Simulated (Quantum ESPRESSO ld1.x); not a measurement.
Results of a calculation; reference values are marked as such.
Fm LXXXVII, 14 electrons, occupied as [Ne] 3s2 3p2. Code: ld1.x of Quantum ESPRESSO 7.5. Model: Dirac Kohn-Sham, PBEsol, spin-unpolarised, spherical densities, point nucleus; open shells are shared between the two j in proportion to 2j + 1.

Normalised radial functions P(r) = r R(r) (large component), r in bohr:

r          1s1/2    2s1/2   2p3/2
0.001311  4.0995   1.7287  0.0475
0.001805  4.8568   2.0147  0.0841
0.002486  5.6485   2.2848  0.1476
0.003451  6.4218   2.4920  0.2593
0.004752  7.0231   2.5443  0.4414
0.006544  7.3165   2.3360  0.7338
0.009012  7.1295   1.7374  1.1806
0.01241   6.3372   0.6471  1.8163
0.01709   4.9643  -0.9149  2.6283
0.02354   3.2689  -2.6862  3.4980
0.03241   1.6955  -4.1065  4.1525
0.04464   0.6335  -4.5090  4.2165
0.06147   0.1508  -3.6287  3.4587
0.08534   0.0182  -1.9871  2.0834
0.1175    0.0010  -0.6856  0.8459
0.1618    0.0000  -0.1260  0.1973
0.2229    0.0000  -0.0098  0.0215
0.3069    0.0000  -0.0002  0.0008
0.4227    0.0000  0.0000  0.0000

1s1/2: eigenvalue -151386 eV, 0 radial nodes, <r> = 0.0120 bohr, 90 % of the charge inside 0.0224 bohr. 2s1/2: eigenvalue -35957 eV, 1 radial node at r = 0.0143 bohr, <r> = 0.0489 bohr, 90 % of the charge inside 0.0778 bohr. 2p3/2: eigenvalue -29156 eV, 0 radial nodes, <r> = 0.0501 bohr, 90 % of the charge inside 0.0813 bohr.

Cost: the calculation behind this took 0.59 s on one thread (processor not recorded).
